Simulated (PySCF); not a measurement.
boron oxyfluoride (BFO), singlet, geometry from GFN2-xTB; PySCF with MP2/6-31G**.

A correct input:

PySCF was given this input:
```python
from pyscf import gto, scf, mp

mol = gto.Mole()
mol.atom = '''
    F    -0.000000   -0.000000   -1.189254
    B     0.000000    0.000000    0.092502
    O     0.000000    0.000000    1.280097
'''
mol.basis = '6-31g**'
mol.charge = 0
mol.spin = 0
mol.verbose = 4
mol.build()

mf = scf.RHF(mol)
mf.kernel()

pt = mp.MP2(mf)
pt.kernel()
print('E(MP2) = %.10f' % pt.e_tot)
```

It converges to -199.49776 Eh.

Edit:
```diff
 mol.atom = '''
-    F    -0.000000   -0.000000   -1.189254
-    B     0.000000    0.000000    0.092502
-    O     0.000000    0.000000    1.280097
+F    -0.00000000   -0.00000000   -2.24736384
+B     0.00000000    0.00000000    0.17480335
+O     0.00000000    0.00000000    2.41903221
 '''
```

Question: What does the program do after this edit?

Answer: Coordinates in bohr were typed where the program reads ångström. The run ends without an error, but with the wrong result: -198.92117 Eh against -199.49776 Eh for the correct input (361.8 kcal/mol). Signs: nuclear repulsion 27.43 Eh in place of 51.83 Eh; MP2 correlation energy -0.3829 Eh in place of -0.4238 Eh.

Edit:
```diff
 mf = scf.RHF(mol)
+mf.max_cycle = 2
 mf.kernel()
```

Question: What does the program do after this edit?

Answer: max_cycle is too small for the SCF. The run doesn't converge: `SCF not converged.`.

Edit:
```diff
 mol.atom = '''
-    F    -0.000000   -0.000000   -1.189254
-    B     0.000000    0.000000    0.092502
-    O     0.000000    0.000000    1.280097
+F    -0.00000000   -0.00000000   -1.18925373
+B     0.00000000    0.00000000    0.09250195
+0     0.00000000    0.00000000    1.28009672
 '''
```

Question: What happens when this is run?

Answer: The element symbol of atom 3 was typed as 0. The program stops before any SCF cycle: `pyscf.lib.exceptions.BasisNotFoundError: Basis set not found for X in 6-31g**`.

Edit:
```diff
 mol.charge = 0
-mol.spin = 0
+mol.spin = 2
 mol.build()
-mf = scf.RHF(mol)
+mf = scf.UHF(mol)
 mf.kernel()
```

Question: What does the program do after this edit?

Answer: The spin was typed as 2, another state of the same parity. The run ends without an error, but with the wrong result: -199.16534 Eh against -199.49776 Eh for the correct input (208.6 kcal/mol). Signs: electrons (alpha, beta) 12, 10 in place of 11, 11; <S^2> 2.01 in place of 0.00; MP2 correlation energy -0.3755 Eh in place of -0.4238 Eh.
